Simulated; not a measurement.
Values are calculated unless marked as measured or tabulated.
All-electron atom: Pa2+ in [Rn] 5f2 7s1 (not the ground configuration).

Level of theory: scalar-relativistic Kohn-Sham, r2SCAN, spin-unpolarised, spherical densities, finite nucleus; meta-GGA in the generalised Kohn-Sham scheme; Fermi nuclear charge, rms radius 5.6995 fm (a radial shooting solver on a logarithmic mesh with Libxc functionals).

Energy parts (eV):
| part | energy |
|---|---|
| total | -739963.10 |
| kinetic | 865360.37 |
| electron-nucleus | -1867485.86 |
| Hartree | 274748.84 |
| exchange-correlation | -12586.45 |

Orbitals (lengths in bohr, moments of r in powers of bohr):
orbital  occ.  eigenvalue (eV)       <r^4>   <1/r>
1s          2        -113031.9   2.079e-07   120.2
2s          2        -21094.42  0.00002861   28.35
2p          6        -17599.86  0.00002577   23.82
3s          2        -5330.869    0.001008   10.47
3p          6        -4354.313    0.001194   9.190
3d         10        -3488.356   0.0009232   8.528
4s          2        -1367.499     0.02050   4.558
4p          6        -1047.147     0.02829   4.027
4d         10        -717.3568     0.03588   3.635
4f         14        -366.5706     0.04265   3.285
5s          2        -313.2534      0.3834   2.034
5p          6        -215.1924      0.6296   1.761
5d         10        -109.3499       1.333   1.456
6s          2         -61.1409       9.351  0.8683
6p          6         -37.3135       21.12  0.7010
5f          2         -16.1714       17.28  0.8810
7s          1         -15.0870       291.8  0.3506

The highest occupied level is 7s at -15.087 eV. Summed over all electrons, <r^2> = 67.51 bohr^2, which gives a Langevin (diamagnetic) susceptibility term of -53.5 x 10^-6 cm^3/mol. The electron density at the nucleus is 6.295e+06 e/bohr^3 (large components only). The density falls to 0.001 e/bohr^3 at r = 4.49 bohr.

Timing: the calculation behind this took 0.12 s of wall time on one thread (processor not recorded).
